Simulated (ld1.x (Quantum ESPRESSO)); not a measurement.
# H (Z = 1) TM: all-electron and pseudo phase curves

H, norm-conserving Troullier–Martins (Kleinman–Bylander form), made with ld1.x (Quantum ESPRESSO) 7.5 (PBE, scalar-relativistic). Core none, reference 1s1. Waves: 1s (bound): rc 1.00 bohr; 2p channel at 0.15 Ry: rc 0.85 bohr. Local part: all-electron potential smoothed inside 0.95 bohr (lloc = -1). Core correction: none.

The phase is arctan(r·u′/u) with u = r·R(r), unwrapped; energies in Ry, scanned from -2 to 5 Ry. A pole is an energy at which the radial function vanishes at the test radius. The pseudo phase is shifted by a multiple of π to meet the all-electron one at the reference energy, and phase errors are pseudo minus all-electron; the curves can meet again beyond the range given. Levels narrower than the energy grid can be missing from the lists of poles.

Task: For each channel, where are the poles, and over which energies does the pseudopotential scatter like the atom?

Result:

| channel | radius (bohr) | reference energy (Ry) | poles, all-electron | poles, pseudo | unbroken range about the reference energy with phases within 0.05 rad | phase error 1 Ry above the reference energy (rad) |
| --- | --- | --- | --- | --- | --- | --- |
| s | 1.10 | -0.48 | 4.10 | 4.13 | the whole range | +0.001 |
| p | 1.10 | 0.15 | none | none | the whole range | +0.000 |

Phases in the p channel:

```tsv
E (Ry)	all-electron	pseudo
-2.00	1.123	1.123
-1.52	1.100	1.100
-1.04	1.073	1.073
-0.56	1.043	1.043
-0.08	1.007	1.007
0.40	0.966	0.966
0.88	0.916	0.916
1.36	0.855	0.855
1.84	0.782	0.782
2.32	0.690	0.691
2.80	0.577	0.577
3.28	0.434	0.434
3.76	0.259	0.260
4.24	0.053	0.054
4.72	-0.173	-0.172
```

Time and hardware: the run behind this needed 2.5 s of wall time on one thread (processor not recorded).
